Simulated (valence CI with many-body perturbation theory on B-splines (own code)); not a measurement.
**No39+ in brief**

Level of theory: configuration interaction combined with many-body perturbation theory (CI+MBPT): three valence electrons over a frozen Dirac-Fock core [Kr] 4d10 4f14, radial functions for each j: 11 s, 11 p, 9 d, 7 f, 5 g, 2 h, 1 i, with the one-electron correlation potential Σ1 (screened to all orders), the two-electron term Σ2, the three-electron term Σ3, Breit, model QED; selected single and double excitations, second order for the rest (own B-spline code, finite nucleus).

No measured spectrum was set against this ion. As an estimate, large intervals hold to a few tenths of a per cent, small ones and those within an open d or f shell to about a per cent. The list stops below the first excitations out of the core.

Levels are named by their leading jj configuration (3d3/2^4 stands for four electrons in 3d with j = 3/2), which in mixed levels can hold well under half, so a name can repeat and another be missing.

Rates and lifetimes use the calculated energies. Strong lines usually hold to 10 to 20 %, long lifetimes can be off by a factor of two.

(1) What is the ground level?

(2) Name the longest-lived excited levels whose lifetime is computed, and their main decay.

(3) How well does LS coupling describe the low levels?

(4) Where does the other parity begin?

(5) What is the ionisation energy?

## Answers

(1) (5s^2 5p1/2) J=1/2, composition 100 % 5s²5p ²P°, g = 0.660.

(2) (5s^2 5p3/2) J=3/2 at 1166800 cm⁻¹ lives 24.8 ns, mostly by E1 to (5s 5p1/2^2) J=1/2.

(3) Among the lowest 7 levels the leading LS term, summed over configurations, holds 76 % on average. For single configurations the figures are 76 % in LS and 99 % in jj coupling. Terms mix most in the J = 1/2 level at 721350 cm⁻¹, where the leading one holds 51 %.

(4) At (5s 5p1/2^2) J=1/2, 721350 cm⁻¹.

(5) 1567.3 eV; NIST lists 1550 ± 80 eV (theoretical).

Time and hardware: the calculation behind this took 74 s of wall time on one thread of Arm Neoverse V2. The host was shared, so the time is rough.
